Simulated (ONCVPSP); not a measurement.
PBE ONCV dataset for Fr (Z = 87), scalar-relativistic all-electron reference.

| Quantity | Value |
| --- | --- |
| Element | francium (Fr) |
| Generator | ONCVPSP 4.0.1 |
| Type | optimised norm-conserving Vanderbilt (ONCV) |
| Functional | PBE |
| Relativity | scalar-relativistic |
| Frozen core | [Xe] 4f14 5d10 |
| Valence charge | 9 |
| Reference configuration | 6s2 6p6 7p1 |
| Partial waves | 6s: rc 2.98 bohr, ncon 4, nbas 9, qcut 5.2 1/bohr, local; 6p+7p: rc 3.65 bohr, ncon 3, nbas 6, qcut 3.7 1/bohr, 3 projectors, debl 3.3 Ha; d scattering state at 0.41 Ha: rc 3.35 bohr, ncon 4, nbas 7, qcut 3 1/bohr, 1 projector |
| Local potential | the s channel |
| Core correction | none |

In the d channel the program set the typed energies aside and used 0.050 Ha.

Poles of the logarithmic derivatives, all-electron (AE) and pseudo (PS). Narrow ghost or core levels that the grid stepped over were put in at their known energies. s: poles at -1.0, 1.9 (AE) and -1.0, 1.1, 4.0 (PS) Ha. p: poles at -0.4, 1.4, 4.2 (AE) and -0.4, 1.4, 4.1 (PS) Ha. d: poles at -2.2, 0.5, 3.0 (AE) and 0.5, 2.3 (PS) Ha. Test radii: s 3.02, p 3.70, d 3.41 bohr.

* Cutoffs needed: 7.1 Ha and 8.8 Ha (the cutoffs (Ha) at which the residual kinetic energy of the hardest occupied pseudo-wave falls to 1 and 0.1 mHa per electron)
* Ghost test: no bound ghost flagged; no localised positive-energy state flagged
* Configuration tests: 3 of 4 tests not solved or not reliable

Cost: the ONCVPSP run behind this took 6 s (wall time) on one thread (processor not recorded).
